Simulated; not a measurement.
Isomers of CH8BNSi, relaxed with PBE0-D4/def2-TZVP; electronic energies, one conformer each and not always the lowest. Functionals use def2-TZVPP; CBS adds triple-zeta CCSD(T) − MP2 to the MP2 limit of def2-TZVPP and def2-QZVPP.

(1) Order them by energy at frozen-core CCSD(T)/CBS, lowest first. (Estimate.)
A. `BCN[SiH3]`
B. `CNB[SiH3]`
C. `BN(C)[SiH3]`
D. `CBN[SiH3]`
E. `CB(N)[SiH3]`

(2) How do B3LYP-D4, r2SCAN-D4, PBE-D4, B3LYP place them (kcal/mol, against `CBN[SiH3]`)? (Best estimate.)

## Answers

(1) D (0.0 kcal/mol), E (13.1 kcal/mol), C (18.3 kcal/mol), B (30.1 kcal/mol), A (53.6 kcal/mol).

(2) Computed: 
```
       isomer  B3LYP-D4  r2SCAN-D4  PBE-D4  B3LYP
  `CNB[SiH3]`      29.2       29.4    25.5   28.4
`BN(C)[SiH3]`      18.1       19.6    18.4   18.5
  `BCN[SiH3]`      52.9       54.1    52.8   52.6
`CB(N)[SiH3]`      12.5       11.6     8.5   12.2
```

B3LYP here is the variant with VWN-RPA as its local correlation; programs differ in this.

Wall times of runs on species here: CCSD(T)/def2-TZVPP single point (5 runs), 2.1 to 12 min each. They ran on 2 threads of various Arm Neoverse and Intel Xeon processors (where recorded). Some shared hosts; development build.
